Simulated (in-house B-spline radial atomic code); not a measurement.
Spin-orbit splittings of orbital energies (j = l + 1/2 less j = l - 1/2) and ratios of mean radii (lower j over upper j) along the 21-electron series, configuration [Ar] 3d3. Computed with a radial B-spline atomic code at the basis-set limit: Dirac-Hartree-Fock, average of the configuration, finite nuclei.

```json
{"ion": "Fr66+", "Z": "87", "splitting of 3p (eV)": "756.2", "radius ratio of 3p": "0.90777", "splitting of 3d (eV)": "163.21", "radius ratio of 3d": "0.96855", "splitting of 2p (eV)": "2951.51", "radius ratio of 2p": "0.84268"}
{"ion": "Ra67+", "Z": "88", "splitting of 3p (eV)": "801.02", "radius ratio of 3p": "0.90519", "splitting of 3d (eV)": "172.09", "radius ratio of 3d": "0.96776", "splitting of 2p (eV)": "3120.01", "radius ratio of 2p": "0.8384"}
{"ion": "Ac68+", "Z": "89", "splitting of 3p (eV)": "848.14", "radius ratio of 3p": "0.90255", "splitting of 3d (eV)": "181.32", "radius ratio of 3d": "0.96696", "splitting of 2p (eV)": "3296.91", "radius ratio of 2p": "0.83404"}
{"ion": "Th69+", "Z": "90", "splitting of 3p (eV)": "897.62", "radius ratio of 3p": "0.89986", "splitting of 3d (eV)": "190.94", "radius ratio of 3d": "0.96615", "splitting of 2p (eV)": "3482.48", "radius ratio of 2p": "0.82959"}
{"ion": "Pa70+", "Z": "91", "splitting of 3p (eV)": "949.65", "radius ratio of 3p": "0.8971", "splitting of 3d (eV)": "200.93", "radius ratio of 3d": "0.96533", "splitting of 2p (eV)": "3677.36", "radius ratio of 2p": "0.82504"}
{"ion": "U71+", "Z": "92", "splitting of 3p (eV)": "1004.27", "radius ratio of 3p": "0.89428", "splitting of 3d (eV)": "211.33", "radius ratio of 3d": "0.96449", "splitting of 2p (eV)": "3881.69", "radius ratio of 2p": "0.82041"}
{"ion": "Np72+", "Z": "93", "splitting of 3p (eV)": "1061.71", "radius ratio of 3p": "0.89139", "splitting of 3d (eV)": "222.12", "radius ratio of 3d": "0.96365", "splitting of 2p (eV)": "4096.33", "radius ratio of 2p": "0.81567"}
{"ion": "Pu73+", "Z": "94", "splitting of 3p (eV)": "1121.98", "radius ratio of 3p": "0.88844", "splitting of 3d (eV)": "233.34", "radius ratio of 3d": "0.9628", "splitting of 2p (eV)": "4321.31", "radius ratio of 2p": "0.81085"}
{"ion": "Am74+", "Z": "95", "splitting of 3p (eV)": "1185.32", "radius ratio of 3p": "0.88542", "splitting of 3d (eV)": "244.99", "radius ratio of 3d": "0.96193", "splitting of 2p (eV)": "4557.52", "radius ratio of 2p": "0.80592"}
{"ion": "Cm75+", "Z": "96", "splitting of 3p (eV)": "1251.9", "radius ratio of 3p": "0.88232", "splitting of 3d (eV)": "257.08", "radius ratio of 3d": "0.96105", "splitting of 2p (eV)": "4805.53", "radius ratio of 2p": "0.80088"}
```

(1) With what power of Z does the column «splitting of 3p (eV)» change over this range?

## Answers

(1) A fit of the logarithm of its size against log Z from Z = 87 to 96 has slope 5.12. An unscreened hydrogenic electron would give 4 at low Z; screening and relativity both raise the apparent power.

Timing: 10 timed runs behind this took 0.38 to 0.57 s of wall time each (median 0.51 s), on one thread (processor not recorded).
